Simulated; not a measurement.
Mulliken charges of C$_{2}$H$_{4}$FGeNO (`[CH3][GeH]([F])[N]=C=O`) from PBE/def2-TZVPP (PBE0-D4/def2-TZVP geometry).

```json
{"atom": "C1", "x (Å)": "-0.312", "y (Å)": "-1.303", "z (Å)": "1.094", "charge (e)": "-0.361"}
{"atom": "Ge2", "x (Å)": "0.662", "y (Å)": "-0.104", "z (Å)": "-0.049", "charge (e)": "0.587"}
{"atom": "F3", "x (Å)": "0.962", "y (Å)": "-0.911", "z (Å)": "-1.559", "charge (e)": "-0.338"}
{"atom": "N4", "x (Å)": "-0.412", "y (Å)": "1.316", "z (Å)": "-0.449", "charge (e)": "-0.234"}
{"atom": "C5", "x (Å)": "-0.561", "y (Å)": "2.146", "z (Å)": "-1.306", "charge (e)": "0.167"}
{"atom": "O6", "x (Å)": "-0.767", "y (Å)": "2.976", "z (Å)": "-2.095", "charge (e)": "-0.167"}
{"atom": "H7", "x (Å)": "-0.577", "y (Å)": "-0.796", "z (Å)": "2.023", "charge (e)": "0.119"}
{"atom": "H8", "x (Å)": "-1.224", "y (Å)": "-1.617", "z (Å)": "0.586", "charge (e)": "0.122"}
{"atom": "H9", "x (Å)": "0.294", "y (Å)": "-2.180", "z (Å)": "1.323", "charge (e)": "0.118"}
{"atom": "H10", "x (Å)": "2.018", "y (Å)": "0.421", "z (Å)": "0.435", "charge (e)": "-0.013"}
```

Question: By hand: the dipole of these point charges (1 e Å = 4.8032 D).

Answer: Σ q r = (0.097, -0.284, 0.803) e Å, of length 0.857 e Å = 4.12 D.

Question: How does the dipole of the full density compare? (Best estimate.)

Answer: Computed: (0.074, -0.327, 0.648) e Å, 3.50 D; the point charges give 1.18 times that, at 7° from its direction.

Point charges leave out the atoms' own dipoles, such as those of lone pairs, and Mulliken's split depends on the basis, so the two needn't agree.

Wall-clock times of runs on this molecule (10 atoms): PBE0-D4/def2-TZVPP single point, 3.5 s; PBE0-D4/def2-TZVP relaxation, 2.7 min; PBE0-D4/def2-TZVP vibrational analysis, 3.3 min. They ran on 4 threads of Arm Neoverse V2. The hosts were shared, so the times are rough. The program was a development build.
